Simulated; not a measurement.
Reaction (redistribution): `C[Se][SiH2][Se]C` + `O[SiH2]O` → 2 `C[Se][SiH2]O`

Isolated molecules relaxed with PBE0-D4/def2-TZVP; ΔE leaves out vibrations. CBS: MP2 limit from def2 TZ/QZ plus the TZ coupled-cluster correction, frozen cores. Functionals use def2-TZVPP. B3LYP here is the variant with VWN-RPA as its local correlation; programs differ in this. For Se outer-core shells are correlated without core-valence functions, which leaves a few kJ/mol of doubt a bond. Scalar relativity is left out up to krypton. One conformer a species, not always the lowest.

`C[Se][SiH2][Se]C`:

Z-matrix (Å, degrees):
```
C
Se 1 1.959
H 1 1.088 2 110.1
H 1 1.088 2 110.5 3 122.4
H 1 1.089 2 106.4 3 -118.7
Si 2 2.273 1 97.5 3 -49.9
Se 6 2.259 2 109.6 1 153.0
H 6 1.490 2 106.5 1 30.8
H 6 1.485 2 113.6 1 -89.7
C 7 1.958 6 97.3 2 -61.7
H 10 1.088 7 109.7 6 51.7
H 10 1.088 7 106.4 6 170.6
H 10 1.088 7 110.0 6 -70.4
```

`O[SiH2]O`:

Z-matrix (Å, degrees):
```
Si
O 1 1.642
O 1 1.642 2 113.5
H 1 1.481 2 111.5 3 116.9
H 1 1.481 2 103.8 3 -121.2
H 2 0.958 1 117.7 3 -66.0
H 3 0.958 1 117.7 2 -66.0
```

`C[Se][SiH2]O`:

Z-matrix (Å, degrees):
```
C
Se 1 1.959
H 1 1.088 2 109.8
H 1 1.088 2 110.2 3 -122.4
H 1 1.088 2 106.5 3 118.7
Si 2 2.251 1 96.6 3 59.9
O 6 1.649 2 110.4 1 -62.2
H 6 1.484 2 105.3 1 176.8
H 6 1.490 2 111.0 1 57.4
H 7 0.958 6 116.6 2 140.6
```

| level | ΔE (kcal/mol) |
| --- | --- |
| PBE-D4 | 5.5 |
| r2SCAN-D4 | 5.2 |
| B2PLYP | 5.4 |
| PBE | 5.1 |
| PBE0 | 5.3 |
| B3LYP | 4.9 |
| SCS-MP2/def2-QZVPP | 6.0 |
| HF/CBS(def2) | 4.8 |

**Question.** What does CCSD(T)/CBS give? (Best estimate.)

**Answer.** The program gave: +5.9 kcal/mol. The listed levels differ from it by -0.4, -0.7, -0.5, -0.8, -0.6, -1.0, 0.1, -1.1 kcal/mol.

Largest T1 diagnostic among the species: 0.011.

In def2-TZVPP, CCSD(T) changes the Hartree–Fock value by +1.1 kcal/mol (the triples alone add +0.2 kcal/mol) and MP2 changes it by +1.6 kcal/mol.

CCSD(T)/CBS has its own doubt, a few kJ/mol and more with outer-core shells, so smaller differences from it don't rank the levels.

Wall times of runs on species here (7 to 13 atoms): PBE-D4/def2-TZVPP single point (3 runs), 0.95 to 3.1 s each on 2 to 4 threads, plus one NVIDIA H100 GPU for one of the runs; r2SCAN-D4/def2-TZVPP single point (3 runs), 1.9 to 3.8 s each on 2 to 4 threads, plus one NVIDIA H100 GPU for one of the runs; CCSD(T)/def2-TZVPP single point (3 runs), 8 s to 2 min each on 2 to 4 threads, plus one NVIDIA H100 GPU for one of the runs; PBE0-D4/def2-TZVP relaxation (3 runs), 6 to 55 s each on 2 to 4 threads, plus one NVIDIA H100 GPU for one of the runs. They ran on various AMD EPYC and Arm Neoverse processors. The hosts and some GPUs were shared with other jobs. The program was a development build.
